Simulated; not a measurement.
All-electron atom: Th53+ in [Kr] 4d1 (the NIST ground configuration).

All-electron calculation, scalar-relativistic Kohn-Sham, PBEsol, spin-polarised, spherical densities, point nucleus; open shells are filled with parallel spins first (spin-orbit coupling, left out, can overturn this in heavy ions). Program: a radial shooting solver on a logarithmic mesh with Libxc functionals.

Energy parts (eV):
part                       energy
total                  -661976.51
kinetic                 781784.04
electron-nucleus      -1559101.77
Hartree                 124365.94
exchange-correlation     -9024.74

Orbitals (lengths in bohr, moments of r in powers of bohr; <r^-3> diverges for s and p1/2):
1s up: occ. 1; eigenvalue (eV) -112882.3; <1/r> 118.3
1s down: occ. 1; eigenvalue (eV) -112882.2; <1/r> 118.3
2s up: occ. 1; eigenvalue (eV) -23250.26; <1/r> 27.87
2s down: occ. 1; eigenvalue (eV) -23248.70; <1/r> 27.87
2p up: occ. 3; eigenvalue (eV) -19916.53; <1/r> 23.50; <r^-3> 43370
2p down: occ. 3; eigenvalue (eV) -19915.20; <1/r> 23.50; <r^-3> 43370
3s up: occ. 1; eigenvalue (eV) -7851.621; <1/r> 10.43
3s down: occ. 1; eigenvalue (eV) -7850.708; <1/r> 10.43
3p up: occ. 3; eigenvalue (eV) -6913.865; <1/r> 9.201; <r^-3> 10790
3p down: occ. 3; eigenvalue (eV) -6912.849; <1/r> 9.202; <r^-3> 10790
3d up: occ. 5; eigenvalue (eV) -6103.990; <1/r> 8.558; <r^-3> 1228
3d down: occ. 5; eigenvalue (eV) -6102.595; <1/r> 8.558; <r^-3> 1227
4s up: occ. 1; eigenvalue (eV) -3693.257; <1/r> 5.027
4s down: occ. 1; eigenvalue (eV) -3688.996; <1/r> 5.027
4p up: occ. 3; eigenvalue (eV) -3346.778; <1/r> 4.560; <r^-3> 3659
4p down: occ. 3; eigenvalue (eV) -3342.581; <1/r> 4.559; <r^-3> 3657
4d up: occ. 1; eigenvalue (eV) -3025.061; <1/r> 4.257; <r^-3> 410.8
4d down: occ. 0; eigenvalue (eV) -3020.859; <1/r> 4.257; <r^-3> 410.8

The highest occupied level is 4d up at -3025.1 eV. Spin moment in Bohr magnetons: 1. Summed over all electrons, <r^2> = 1.465 bohr^2, which gives a Langevin (diamagnetic) susceptibility term of -1.16 x 10^-6 cm^3/mol.

Time and hardware: the run behind this took 0.2 s of wall time on one thread of Arm Neoverse V2. The host was shared, so the time is rough.
